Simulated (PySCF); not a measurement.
Several orderings of computed values.

Species are written as SMILES; each is one conformer at its optimised geometry, gas phase, non-relativistic unless stated. Electronic properties by PySCF.

The conformers computed, where there is a choice (atom-mapped SMILES and torsion angles):
- `[CH2:1]=[CH:2][CH2:3][C:4](=[O:5])[CH:6]=[CH2:7]`: C1–C2–C3–C4 113°, C2–C3–C4–O5 113°, C3–C4–C6–C7 -178°
- `[CH2:1]=[CH:2]/[CH:3]=[C:4](\[CH3:5])[CH:6]=[O:7]`: C1–C2–C3–C4 180°, C3–C4–C6–O7 0°
- `[CH3:1][CH2:2][c:3]1[cH:4][cH:5][cH:6][o:7]1`: C1–C2–C3–C4 -95°
- `[CH2:1]=[CH:2][C@H:3]([CH2:4][F:5])[C:6](=[O:7])[O:8][CH3:9]`: C1–C2–C3–C4 -131°, C2–C3–C4–F5 169°, C2–C3–C6–O7 75°, C3–C6–O8–C9 178°
- `[CH2:1]=[C:2]1[CH:3]=[C:4]1[O:5][CH2:6][CH3:7]`: C3–C4–O5–C6 177°, C4–O5–C6–C7 159°
- `[SiH3:1][S:2][c:3]1[cH:4][cH:5][cH:6][o:7]1`: Si1–S2–C3–C4 -179°
- `[N:1]#[C:2][CH2:3]/[CH:4]=[N:5]\[SiH3:6]`: C2–C3–C4–N5 116°

The conformers of `O=C1CCOC[C@H]1CF` and `C[C+]1CC[C@@H](F)C1` aren't listed.

(1) Rank by HOMO energy, highest first (PBE0/def2-SVPD at GFN2-xTB geometries).
A. `C[C+]1CC[C@@H](F)C1`
B. `C=C/C=C(\C)C=O`
C. `c1pc([SiH3])pc(p1)C`
D. `C=C[C@H](CF)C(=O)OC`
E. `C1COC[C@H](C1=O)CF`
F. `c1oc(cc1)CC`
G. `C=CCC(=O)C=C`
H. `C=C1C=C1OCC`

(2) By how much do the two ends of that ranking differ?

(3) Rank by lowest singlet excitation, highest first (TDDFT PBE0/def2-SVPD at GFN2-xTB geometries).
A. `C=C/C=C(\C)C=O`
B. `C=C[C@H](CF)C(=O)OC`
C. `CCc1ccco1`
D. `C(C)OC1=CC1=C`
E. `CC1=CC(=O)CC1`
F. `C[C+]1CC[C@@H](F)C1`
G. `C=CCC(=O)C=C`

(4) By how much do the two ends of that ranking differ?

(5) Rank by dipole moment, lowest first (PBE0/def2-SVPD at GFN2-xTB geometries).
A. `C=C1C=C1OCC`
B. `O=C(OC)[C@H](C=C)CF`
C. `CC1=CC(=O)CC1`
D. `CCc1ccco1`

(6) Rank by smallest rotational constant, highest first (GFN2-xTB).
A. `c1(pcpc(C)p1)[SiH3]`
B. `N#CC/C=N\[SiH3]`
C. `C=C[C@H](CF)C(=O)OC`
D. `[SiH3]Sc1ccco1`
E. `C=CCC(=O)C=C`
F. `CCc1ccco1`
G. `CC1=CC(=O)CC1`

(7) By how much do the two ends of that ranking differ?

(8) Rank by static isotropic polarisability, lowest first (PBE0/def2-SVPD at GFN2-xTB geometries).
A. `C[C+]1CC[C@@H](F)C1`
B. `Cc1pcpc([SiH3])p1`
C. `C=CCC(C=C)=O`
D. `C=C[C@H](CF)C(=O)OC`
E. `C=C/C=C(\C)C=O`
F. `CC1=CC(=O)CC1`

(9) Rank by electronic spatial extent ⟨r²⟩ about the centre of nuclear charge, lowest first (PBE0/def2-SVPD at GFN2-xTB geometries).
A. `C1=C(CCC1=O)C`
B. `CCC1=CC=CO1`
C. `C=C[C@H](CF)C(=O)OC`
D. `C(=C\C=C)(/C=O)C`
E. `CC1=PC([SiH3])=PC=P1`
F. `C=CCC(=O)C=C`

Answers

(1) H (-5.67 eV), F (-6.30 eV), B (-7.02 eV), G (-7.21 eV), C (-7.32 eV), E (-7.56 eV), D (-7.83 eV), A (-14.07 eV).

(2) By 8.40 eV, between `C=C1C=C1OCC` and `C[C+]1CC[C@@H](F)C1`.

(3) C (5.95 eV), B (5.78 eV), D (4.92 eV), F (4.19 eV), E (3.91 eV), G (3.55 eV), A (3.36 eV).

(4) By 2.59 eV, between `CCc1ccco1` and `C=C/C=C(\C)C=O`.

(5) D (0.63 D), A (2.14 D), B (2.34 D), C (4.64 D).

(6) F (1.691 GHz), G (1.564 GHz), E (1.385 GHz), B (1.218 GHz), D (1.013 GHz), C (0.906 GHz), A (0.547 GHz).

(7) By 1.144 GHz, between `CCc1ccco1` and `Cc1pcpc([SiH3])p1`.

(8) A (64.3 au), F (72.9 au), C (76.3 au), D (80.5 au), E (85.8 au), B (153.0 au).

(9) B (769 bohr²), A (780 bohr²), F (878 bohr²), D (954 bohr²), C (1351 bohr²), E (1980 bohr²).

Timing: 11 timed runs behind this (inputs of 12 to 18 atoms) took 21 to 94 s of wall time each (median 35 s), on one thread of various Arm Neoverse and Intel Xeon processors (where recorded). Some hosts were shared, so the times are rough.
